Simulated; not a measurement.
Kinetic energies: the exact non-interacting value of the Kohn-Sham orbitals and orbital-free approximations, as 100 (|E| - |E exact|)/|E exact|, negative where the magnitude is too small. Species: H 1s1; Lr+ [Rn] 5f14 7s2. Method: non-relativistic Kohn-Sham, PBE, spin-polarised, spherical densities, point nucleus; computed with a radial shooting solver on a logarithmic mesh with Libxc functionals. Every spin shell is full or empty, so the densities are truly spherical. Functionals are evaluated on that one density, not self-consistently.

functional              H      Lr+
exact (hartree)  0.494812  33556.7
Thomas-Fermi        -8.99    -4.24
von Weizsacker      0.00   -67.50
TF + vW            +91.01   +28.26
TF + vW/9           +2.12    -0.63
TF + vW/5          +11.01    +2.26
LC94                +1.69    +0.04
APBEK               +1.56    +0.06
revAPBEK            +2.46    +0.18
Perdew 92           +2.14    -0.62
Thakkar             +1.92    -0.84
Pearson             -2.89    -0.76
LKT                +61.68   +14.48
PG1                +54.24   +11.26
DePristo-Kress      +1.98    -0.19
Ernzerhof           +5.74    -0.45

Timing: of two timed runs behind this, the shorter took 0.07 s of wall time and the longer 0.39 s, on one thread (processor not recorded).
